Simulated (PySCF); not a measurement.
Molecule: SMILES F[SiH2]C[SiH3], CH7FSi2.

Molfile (atoms numbered from 1):
```
CH7FSi2
     RDKit          3D

 11 10  0  0  0  0  0  0  0  0999 V2000
    1.5968    1.6784   -0.2094 F   0  0  0  0  0  0  0  0  0  0  0  0
    1.6359    0.0811    0.1080 Si  0  0  0  0  0  4  0  0  0  0  0  0
    0.0773   -0.7001   -0.5461 C   0  0  0  0  0  0  0  0  0  0  0  0
   -1.5388    0.0130    0.1139 Si  0  0  0  0  0  4  0  0  0  0  0  0
    2.8478   -0.4781   -0.5568 H   0  0  0  0  0  0  0  0  0  0  0  0
    1.7348   -0.0822    1.5865 H   0  0  0  0  0  0  0  0  0  0  0  0
    0.0772   -0.6261   -1.6473 H   0  0  0  0  0  0  0  0  0  0  0  0
    0.1130   -1.7767   -0.2992 H   0  0  0  0  0  0  0  0  0  0  0  0
   -1.5836   -0.1296    1.6017 H   0  0  0  0  0  0  0  0  0  0  0  0
   -2.7044   -0.7181   -0.4711 H   0  0  0  0  0  0  0  0  0  0  0  0
   -1.6545    1.4599   -0.2330 H   0  0  0  0  0  0  0  0  0  0  0  0
  1  2  1  0
  2  3  1  0
  3  4  1  0
  2  5  1  0
  2  6  1  0
  3  7  1  0
  3  8  1  0
  4  9  1  0
  4 10  1  0
  4 11  1  0
M  END
```

Spin–spin couplings on one PBE0-D3(BJ)/def2-SVP geometry, PySCF 2.14, gas phase, non-relativistic, equivalent pairs averaged (spin–dipole term only in couplings to heteroatoms); isotopes 19F, 29Si, 1H, 13C; functional B3LYP.

Question: How do the couplings (Hz) change with the basis set? Times are CPU seconds on shared hosts with different chips, so compare them loosely. Far from the basis limit: 6-31G*, pcJ-0, def2-TZVP, cc-pVTZ.

Answer: 
| basis set | functions | 1J(F1,Si2) | 1J(Si2,H5) | 1J(Si4,H9) | 1J(C3,H7) | 1J(Si2,C3) | 1J(C3,Si4) | 2J(F1,H5) | core-s |
| --- | --- | --- | --- | --- | --- | --- | --- | --- | --- |
| 6-31G* | 78 | 257.5 | -197.8 | -182.3 | 134.1 | -58.8 | -50.1 | 39.7 | 7.2 |
| pcJ-0 | 81 | 668.1 | -231.5 | -212.8 | 108.6 | -35.3 | -31.9 | 18.1 | 6.4 |
| def2-TZVP | 178 | 358.2 | -191.6 | -168.9 | 118.3 | -44.8 | -36.2 | 40.1 | 19 |
| pcJ-1 | 186 | 394.9 | -243.3 | -215.2 | 126.2 | -51.2 | -41.8 | 45.6 | 29 |
| cc-pVTZ | 226 | 331.8 | -177.7 | -156.6 | 111.5 | -40.6 | -32.9 | 36.3 | 27 |

The Fermi-contact term samples the wavefunction at the nucleus, which is why sets with added tight s functions (names with J) are made for couplings.

Hardware used for the timed runs behind this: one thread of Arm Neoverse V1 or Arm Neoverse V2. The machines were shared with other jobs.
